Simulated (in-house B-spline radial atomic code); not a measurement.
The outermost shell (largest non-relativistic mean radius) with and without relativity; Dirac values are averaged over j. Computed with a B-spline radial code for spherical atoms: non-relativistic Hartree-Fock and Dirac-Hartree-Fock, averages of the configuration (point nuclei without relativity, finite nuclei with it).

For ions that NIST doesn't list, the configuration is carried over from the isoelectronic series.

| ion | configuration | outermost shell | radius non-relativistic (bohr) | radius Dirac (bohr) | radius change (%) | level non-relativistic (eV) | level Dirac (eV) | spin-orbit splitting (eV) |
| --- | --- | --- | --- | --- | --- | --- | --- | --- |
| C4+ | 1s2 | 1s | 0.26676 | 0.2666 | -0.058596 | -392.304 | -392.47 | - |
| N4+ | [He] 2s1 | 2s | 1.0525 | 1.0517 | -0.074735 | -97.712 | -97.777 | - |
| Zn4+ | [Ar] 3d8 | ? | ? | ? | ? | ? | ? | ? |
| Nb4+ | [Kr] 4d1 | 4d | 1.6013 | 1.6147 | 0.84057 | -50.367 | -49.782 | 0.22621 |
| Xe4+ | [Kr] 4d10 5s2 5p2 | 5p | 1.9823 | 1.9583 | -1.2102 | -52.527 | -52.969 | 1.8288 |
| Lu4+ | [Xe] 4f13 | ? | ? | ? | ? | ? | ? | ? |
| W4+ | [Xe] 4f14 5d2 | 5d | 1.6418 | 1.6654 | 1.4414 | -50.865 | -49.529 | 0.91663 |
| Pb4+ | [Xe] 4f14 5d10 | 5d | 1.24 | 1.2522 | 0.98289 | -71.512 | -69.678 | 2.8628 |
| Rn4+ | [Xe] 4f14 5d10 6s2 6p2 | 6p | 2.1763 | 2.0977 | -3.6132 | -48.380 | -49.802 | 5.3028 |
| Cf4+ | [Rn] 5f8 | 6p | 1.6478 | 1.5433 | -6.3448 | -68.081 | -73.507 | 16.19 |
| Fm4+ | [Rn] 5f10 | 6p | 1.6061 | 1.4947 | -6.932 | -69.860 | -76.183 | 18.363 |
| Bh4+ | [Rn] 5f14 6d3 | ? | ? | ? | ? | ? | ? | ? |
| Fl4+ | [Rn] 5f14 6d9 7s1 | 7s | 2.5 | 1.9739 | -21.045 | -43.087 | -57.021 | - |
| Ts4+ | [Rn] 5f14 6d10 7s2 7p1 | 7p | 2.5326 | 2.3336 | -7.8598 | -41.475 | -44.878 | 12.135 |

Fill in the row of Zn4+.

outermost shell: 3d; radius non-relativistic (bohr): 0.76406; radius Dirac (bohr): 0.7667; radius change (%): 0.34495; level non-relativistic (eV): -87.223; level Dirac (eV): -86.677; spin-orbit splitting (eV): 0.4524.

Fill in the row of Lu4+.

outermost shell: 5p; radius non-relativistic (bohr): 1.3769; radius Dirac (bohr): 1.3306; radius change (%): -3.3628; level non-relativistic (eV): -79.651; level Dirac (eV): -82.418; spin-orbit splitting (eV): 8.088.

Fill in the row of Bh4+.

outermost shell: 6d; radius non-relativistic (bohr): 1.7771; radius Dirac (bohr): 1.8218; radius change (%): 2.5164; level non-relativistic (eV): -49.733; level Dirac (eV): -47.314; spin-orbit splitting (eV): 1.9514.

Timing: 28 timed runs behind this took 0.01 to 2.4 s of wall time each (median 0.21 s), on one thread (processor not recorded).
